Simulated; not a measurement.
Start from `C[SiH](N)[SeH]` and change one atom or group to get `C[SiH](N)BF`.

PBE0-D4/def2-TZVP geometries, multiplicity 1. Each molecule was computed in one conformer, which needn't be the lowest.

Scalar relativity is left out up to krypton.

```csv
property,`C[SiH](N)[SeH]`
HOMO–LUMO gap (ωB97M-V/def2-TZVPP) / eV,10.92
HOMO energy (B3LYP/def2-TZVPP) / eV,-6.52
HOMO energy (ωB97M-V/def2-TZVPP) / eV,-8.92
HOMO–LUMO gap (PBE0/def2-TZVPP) / eV,7.04
HOMO–LUMO gap (B3LYP/def2-TZVPP) / eV,6.53
size of the dipole moment (PBE/def2-TZVPP) / D,1.99
```

Q: Give the same properties after the change, and the shifts. (An estimate is asked.)

A: The calculation gave: 
```tsv
property	`C[SiH](N)BF`	shift
HOMO–LUMO gap (ωB97M-V/def2-TZVPP) / eV	9.96	-0.96
HOMO energy (B3LYP/def2-TZVPP) / eV	-6.94	-0.42
HOMO energy (ωB97M-V/def2-TZVPP) / eV	-9.46	-0.54
HOMO–LUMO gap (PBE0/def2-TZVPP) / eV	5.70	-1.34
HOMO–LUMO gap (B3LYP/def2-TZVPP) / eV	5.27	-1.26
size of the dipole moment (PBE/def2-TZVPP) / D	1.92	-0.07
```

With PBE0 the HOMO falls by 0.40 eV and the LUMO falls by 1.74 eV, so the gap narrows by about 1.34 eV. PBE moves the HOMO by -0.17 eV and ωB97M-V by -0.54 eV. Dipoles are sizes alone; their direction can turn.

B3LYP here is the variant with VWN-RPA as its local correlation; programs differ in this.

Spin–orbit coupling is left out; it splits and shifts lone-pair levels of the heavy atoms by tenths of an eV.

Positive LUMOs are unbound, so they and the gaps depend on the basis.

Wall-clock times of runs on species here (11 to 12 atoms): PBE0-D4/def2-TZVPP single point (2 runs), 2.9 to 3.1 s each; wB97M-V/def2-TZVPP single point (2 runs), 11 to 12 s each; PBE0-D4/def2-TZVP relaxation (2 runs), 32 to 64 s each. They ran on 4 threads of Arm Neoverse V1 or Arm Neoverse V2. The hosts were shared, and the program was a development build.
